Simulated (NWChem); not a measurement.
System: AlH$_{5}$O$_{4}$; SMILES of its parts O.[OH][Al]([OH])[OH]

Excerpt of the output:

```
             Northwest Computational Chemistry Package (NWChem) 7.3.0
             --------------------------------------------------------

 C1  symmetry detected

                             Geometry "geometry" -> ""
                             -------------------------

 Output coordinates in angstroms (scale by  1.889725989 to convert to a.u.)

  No.       Tag          Charge          X              Y              Z
 ---- ---------------- ---------- -------------- -------------- --------------
    1 Al                  13.0000     0.05486518     0.22225295     0.13347650
    2 O                    8.0000     1.33643112    -0.75916966     0.76371486
    3 H                    1.0000     1.81700810    -0.59709519     1.57486028
    4 O                    8.0000    -1.53749643    -0.01668793     0.76572445
    5 H                    1.0000    -2.13092515     0.71297074     0.94625855
    6 O                    8.0000     0.34741833     1.76916965    -0.54018378
    7 H                    1.0000     1.20496551     2.04306758    -0.86613444
    8 O                    8.0000    -0.24764490    -1.20883315    -1.19703728
    9 H                    1.0000    -1.14681471    -1.45180747    -0.91481413
   10 H                    1.0000     0.35285394    -1.87225520    -0.81311079

 Effective nuclear repulsion energy (a.u.)     252.8784459398

                                 NWChem DFT Module
                                 -----------------

 Summary of "ao basis" -> "ao basis" (spherical)
 ------------------------------------------------------------------------------
       Tag                 Description            Shells   Functions and Types
 ---------------- ------------------------------  ------  ---------------------
 Al                         6-31+g*                 10       22   5s4p1d
 O                          6-31+g*                  8       18   4s3p1d
 H                          6-31+g*                  2        2   2s

[...]

                                NWChem TDDFT Module
                                -------------------

            General Information
            -------------------
           No. of orbitals :     208
            Alpha orbitals :     104
             Beta orbitals :     104
        Alpha frozen cores :       0
         Beta frozen cores :       0
     Alpha frozen virtuals :       0
      Beta frozen virtuals :       0
         Spin multiplicity :       1
    Number of AO functions :     104
        Use of symmetry is : off
      Symmetry adaption is : off
         Schwarz screening :  0.10D-07

              XC Information
              --------------
                  B3LYP Method XC Potential
              Hartree-Fock (Exact) Exchange   0.20
                 Slater Exchange Functional   0.80 local
             Becke 1988 Exchange Functional   0.72 non-local
       Lee-Yang-Parr Correlation Functional   0.81
           VWN I RPA Correlation Functional   0.19 local

             TDDFT Information
             -----------------
          Calculation type : Tamm-Dancoff TDDFT
         Wavefunction type : Restricted singlets
          No. of electrons :      50
           Alpha electrons :      25
            Beta electrons :      25
              No. of roots :       6
          Max subspacesize :    5200
            Max iterations :     100
               Target root :       1
           Target symmetry : none
      Symmetry restriction : off
                 Algorithm : Optimal
        Davidson threshold :  0.10D-03

    6 smallest eigenvalue differences (eV)
--------------------------------------------------------
  No. Spin  Occ  Vir  Irrep   E(Occ)    E(Vir)   E(Diff)
--------------------------------------------------------
    1    1   25   26 a        -0.293    -0.033     7.086
    2    1   24   26 a        -0.304    -0.033     7.388
    3    1   23   26 a        -0.307    -0.033     7.465
    4    1   22   26 a        -0.324    -0.033     7.919
    5    1   25   27 a        -0.293     0.004     8.099
    6    1   21   26 a        -0.331    -0.033     8.119
--------------------------------------------------------

  Entering Davidson iterations
  Restricted singlet excited states

  Iter   NTrls   NConv    DeltaV     DeltaE      Time
  ----  ------  ------  ---------  ---------  ---------
    1      6       0     0.72E-01   0.10+100       15.5
    2     12       0     0.18E-01   0.51E-02       16.4
    3     18       0     0.73E-02   0.10E-02       23.7
    4     24       0     0.30E-02   0.12E-03       26.4
    5     30       0     0.10E-02   0.16E-04       27.0
    6     36       4     0.44E-03   0.24E-05       27.1
    7     38       5     0.11E-03   0.38E-06       17.7
    8     39       6     0.73E-04   0.13E-07       15.1
  ----  ------  ------  ---------  ---------  ---------
  Convergence criterion met

  Ground state a        -546.529098644044 a.u.

  ----------------------------------------------------------------------------
  Root   1 singlet a              0.225957094 a.u.                6.1486 eV
  ----------------------------------------------------------------------------
     Transition Moments    X  0.19000   Y  0.25076   Z -0.01896
     Dipole Oscillator Strength                    0.0149644988
     Electric Quadrupole                           0.0000000599
     Magnetic Dipole                               0.0000013666
     Total Oscillator Strength                     0.0149659253

[...]
```

Level: B3LYP/6-31+G* (spherical d), TDA. Geometry: optimised at PBE0/def2-SVP.

**Question.** Reconstruct the input file.

**Answer.** This is not unique; one that fits is the input that was run:
```
start job
memory heap 200 mb stack 900 mb global 1100 mb
geometry units angstroms noautoz
  Al     0.038303     0.219704     0.126550
  O      1.528723    -0.587676    -0.233433
  H      2.347516    -0.491560     0.251870
  O     -0.970732    -0.450094     1.361728
  H     -1.435516     0.097436     1.995241
  O     -0.176481     1.893859    -0.162292
  H      0.363819     2.391296    -0.776526
  O     -0.805764    -0.960192    -1.217021
  H     -1.406491    -1.427853    -0.610710
  H     -0.046390    -1.551094    -1.366397
end
basis spherical
  Al library 6-31+g*
  O library 6-31+g*
  H library 6-31+g*
end
dft
  xc b3lyp
  iterations 150
end
tddft
  cis
  nroots 6
  notriplet
end
task tddft energy
```
